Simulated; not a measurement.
PBE against PBE0 for Al(OEt)3, multiplicity 1. Each level is taken at its own relaxed geometries (where no basis is named, def2-SVP; DFT functionals carry a dispersion term only where D3 is named).

The structure compared is the lowest at PBE0 among those that both levels reach and that pass the checks made (modes over 15 cm⁻¹, clear bonding, no singlet with degenerate open orbitals and, where defined, T1 under 0.022 for singlets or 0.03 for open shells and <S²> within 0.1 of the pure value). Its geometry at PBE0:

```xyz
25

Al    -0.2200    -0.0340     0.0776
O      0.4324    -0.5105     1.5641
C      0.7949    -1.7133     2.1734
C     -0.3568    -2.6966     2.2516
H      1.6417    -2.1816     1.6349
H      1.1614    -1.4883     3.1914
H     -0.7124    -2.9590     1.2420
H     -0.0514    -3.6258     2.7579
H     -1.1986    -2.2623     2.8136
O     -0.4948    -1.1834    -1.1330
C     -0.9031    -1.1698    -2.4681
C     -0.0255    -0.2882    -3.3352
H     -0.8788    -2.2075    -2.8477
H     -1.9554    -0.8342    -2.5490
H      1.0218    -0.6279    -3.2968
H     -0.3537    -0.3116    -4.3862
H     -0.0639     0.7572    -2.9885
O     -0.5959     1.5931    -0.1963
C     -0.4483     2.7924     0.5037
C      0.9977     3.0855     0.8541
H     -0.8531     3.6092    -0.1210
H     -1.0553     2.7796     1.4298
H      1.6142     3.1353    -0.0575
H      1.0914     4.0471     1.3827
H      1.4058     2.2963     1.5062
```
Charge 0, spin multiplicity 1.

```json
[
 {"quantity": "mean C–C bond (Å)", "PBE": "1.526", "PBE0": "1.516", "PBE − PBE0": "+0.009"},
 {"quantity": "mean C–H bond (Å)", "PBE": "1.112", "PBE0": "1.104", "PBE − PBE0": "+0.009"},
 {"quantity": "mean O–Al bond (Å)", "PBE": "1.711", "PBE0": "1.692", "PBE − PBE0": "+0.019"},
 {"quantity": "mean O–C bond (Å)", "PBE": "1.412", "PBE0": "1.396", "PBE − PBE0": "+0.016"},
 {"quantity": "highest mode (cm⁻¹)", "PBE": "3059", "PBE0": "3151", "PBE − PBE0": "-92"},
 {"quantity": "harmonic zero-point energy (kcal/mol)", "PBE": "129.12", "PBE0": "133.61", "PBE − PBE0": "-4.49"}
]
```

The ab initio and DFT runs are restricted. PBE started from a stationary point reached with GFN2-xTB; PBE0 started from a stationary point reached with GFN2-xTB. Only some starts were tried; other isomers or loose complexes may lie lower. Modes are matched by rank, not by symmetry. 

PBE0 is itself an approximate functional, so these are differences between two approximations. Differences are taken before rounding.
Bonds are judged by distance (1.2 times the sum of covalent radii, 1.32 for bridging hydrogen, 1.5 where pieces are held stiffly; atoms across a flat four-ring of two O, N, S or halogen bridges, and doubly bridged s-block atoms, are not joined).
